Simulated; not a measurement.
Isolated molecules relaxed with PBE0-D4/def2-TZVP; ΔE leaves out vibrations. CCSD(T)/CBS adds triple-zeta CCSD(T) − MP2 to the extrapolated MP2 energy (def2 sets, frozen cores). This one scheme is used for every species. Functionals use def2-TZVPP. Each species was taken in one conformer, which may not be the lowest.

Reaction (formal exchange of groups at a C–O bond): `BOCBS` + SiH₄ → `[SiH3]CBS` + `BO`

| level | ΔE (kJ/mol) |
| --- | --- |
| B2PLYP | -96.9 |
| SCS-MP2/def2-QZVPP | -103.7 |

What does CCSD(T)/CBS give? (An estimate is asked.)

The calculation gave: -103.6 kJ/mol. The listed levels differ from it by 6.7, -0.1 kJ/mol.

Largest T1 diagnostic among the species: 0.015.

From PBE to PBE0 (25 % exact exchange), in def2-TZVPP and without D4, ΔE moves by −4.1 kJ/mol. In def2-TZVPP, CCSD(T) changes the Hartree–Fock value by −10.6 kJ/mol (the triples alone add −0.7 kJ/mol) and MP2 changes it by −20.3 kJ/mol.

CCSD(T)/CBS has its own doubt, a few kJ/mol and more with outer-core shells, so smaller differences from it don't rank the levels.

Wall times of runs on species here (5 to 11 atoms): PBE0-D4/def2-TZVPP single point (4 runs), 0.45 to 4.9 s each; CCSD(T)/def2-TZVPP single point (4 runs), 1 s to 7.6 min each. They ran on 2 to 4 threads of Arm Neoverse V1 or Intel Xeon Platinum 8488C (where recorded). Some hosts were shared, and the program was a development build.
